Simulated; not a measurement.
**Question.** Predict a relaxed structure of Cu(AsH3)(vinyl) (C₂H₆AsCu), charge 0, singlet, at PBE0-D4/def2-SVP.

**Answer.** 
```xyz
10

Cu   -0.252    0.258   -0.010
As    0.548    2.436    0.072
H     1.262    2.939    1.306
H    -0.397    3.606   -0.078
H     1.576    2.907   -0.933
C    -0.913   -1.527   -0.074
C    -0.163   -2.641   -0.056
H    -2.000   -1.709   -0.131
H     0.934   -2.618    0.000
H    -0.597   -3.652   -0.096
```
The metal has 2 neighbours: As 2.32 Å, C 1.90 Å. This is one stationary point.

The relaxation made no stability test and no search for a lower SCF solution.

Time and hardware: the PBE0-D4/def2-SVP relaxation behind this (10 atoms in its input) took 9 s of wall time on 4 threads of Arm Neoverse V2. The host was shared, and the program was a development build.
